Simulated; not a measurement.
The input:
Input:
```yaml
crystal:
  periodic: [false, false, false]
  atoms:
    - {symbol: Te, position_ang: [-0.01212984, 0.00717280, 0.04829380]}
    - {symbol: F, position_ang: [-0.14724257, 1.81387706, 1.04877868]}
    - {symbol: F, position_ang: [0.21441232, -1.52023906, -1.22691457]}
    - {symbol: F, position_ang: [-0.48009114, -1.44291290, 1.44888990]}
    - {symbol: F, position_ang: [0.48300493, 1.10783207, -1.54978487]}
basis:
  gaussian:
    orbitals: def2-QZVPP.json
hamiltonian:
  xc: pbe0
magnetization: {spin_polarized: true, initial_magnetization: 2}
```
The basis file holds def2-QZVPP in the JSON format of the Basis Set Exchange, with its effective core potential for Te. The run is of triplet TeF4, an excited state: the molecule's ground state is a closed-shell singlet.

Q: What is the computed <S^2> (PBE0/def2-QZVPP)?

A: 2.014

Q: Give the number of basis functions at the level PBE0/def2-QZVPP.

A: 310

Q: What is the computed total energy (PBE0/def2-QZVPP)?

A: -1334.307936 Ry
